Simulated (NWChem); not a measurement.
```
         SMILES   formula       geometry optimised at
-  ------------  --------  --------------------------
A   CC(=O)B(O)F  C2H4BFO2  B3LYP/6-31G* (spherical d)
B  C(=C)O[SiH3]   C2H6OSi               PBE0/def2-SVP
C     N=c1occo1   C3H3NO2  B3LYP/6-31G* (spherical d)
D     CC(=O)OBF  C2H4BFO2  B3LYP/6-31G* (spherical d)
```

### Question
Rank by dipole moment, lowest first, as NWChem gives it at B3LYP/def2-TZVP. Flexible species stand in one conformer each, which need not be the lowest.

### Answer
B (1.05 D), A (1.65 D), D (2.88 D), C (3.77 D)
